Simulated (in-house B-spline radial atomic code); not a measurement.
## Sg3+: [Xe] (4f5/2)5 (4f7/2)8 5d10 5f14 6s2 6p6 (6d3/2)1 (6d5/2)2 (10f7/2)1 (an excited or competing configuration)

Level of theory: Dirac-Hartree-Fock, average of the jj configuration, Fermi nucleus of rms radius 5.96664 fm; calculated with a radial B-spline atomic code at the basis-set limit.

Effective charges: Z_r = [3n² - l(l+1)]/(2<r>) from the radius, Z_e = n√(-2ε) from the energy, and Slater's rules. Values are occupation-weighted means over j. An effective charge above Z reflects the relativistic contraction of the inner shells.

```csv
shell,electrons,ε (eV),<r> (bohr),Z_r,Z_e,Slater
1s,2,-166170,0.01088,137.90,110.51,105.70
2s,2,-33168,0.04469,134.25,98.75,101.85
2p,6,-26830,0.04349,114.96,88.81,101.85
3s,2,-8903.4,0.1175,114.90,76.74,94.75
3p,6,-7149.9,0.1239,100.89,68.77,94.75
3d,10,-5576.5,0.116,90.52,60.74,84.85
4s,2,-2560.2,0.2522,95.17,54.87,78.25
4p,6,-1972.3,0.2747,83.72,48.16,78.25
4d,10,-1384.5,0.2868,73.23,40.35,66.85
4f,13,-873.84,0.275,65.46,32.06,55.80
5s,2,-679.64,0.5068,74.00,35.34,49.20
5p,6,-481.61,0.5712,63.90,29.75,49.20
5d,10,-272.21,0.657,52.51,22.36,35.85
6s,2,-150.27,1.077,50.16,19.94,17.35
6p,6,-95.264,1.304,40.63,15.88,17.35
5f,14,-89.29,0.8235,38.25,12.81,24.45
6d,3,-45.437,1.833,27.82,10.96,6.30
10f,1,-3.466,22.06,6.53,5.05,4.00
```

The least bound orbital is 10f7/2 at -3.466 eV, and it is also the most diffuse (<r> = 22.06 bohr). The part-filled 4f shell lies below the filled 5f shell in orbital energy.

For the 1s electron the small component carries 17.9 % of the norm, the zero-frequency Breit interaction raises the level by 852.6 eV, self-energy by 643.8 eV, and vacuum polarisation lowers it by 203 eV.

Time and hardware: the run behind this took 3.4 s of wall time on one thread (processor not recorded).
